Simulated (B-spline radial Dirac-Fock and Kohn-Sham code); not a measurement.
Scattering functions of Hs

System: the Hs atom in the configuration [Rn] 5f14 6d8 (an excited configuration).

Model: Dirac-Fock orbitals of the configuration average with a finite nucleus. Program: a radial B-spline solver. f₀ is the Fourier transform of the spherical electron density, S the Waller-Hartree incoherent function, and s = sin θ/λ.

```tsv
s (Å⁻¹)	f₀	S
0	108.000	0.000
0.04	107.070	1.158
0.05	106.568	1.747
0.06	105.973	2.415
0.08	104.542	3.896
0.1	102.855	5.452
0.13	100.004	7.727
0.16	96.939	9.845
0.2	92.748	12.469
0.25	87.591	15.577
0.32	80.800	19.726
0.4	73.812	24.147
0.5	66.254	29.156
0.64	57.614	35.264
0.8	49.949	41.317
1.01	42.480	48.222
1.28	35.635	55.741
1.61	29.394	63.236
2.03	23.084	69.996
2.56	17.503	76.121
3.23	13.790	82.441
4.07	11.267	88.467
5.13	8.586	93.362
```

f₀ starts at the number of electrons, 108, and has fallen to half at s ≈ 0.72 Å⁻¹. The sum of ⟨r²⟩ over the electrons is 80.96 bohr². It fixes the forward electron scattering factor, f_e(0) = (a₀/3)Σ⟨r²⟩ = 14.281 Å.

Values without a named source are computed, but for edge energies of neutral atoms, which are taken from tables.
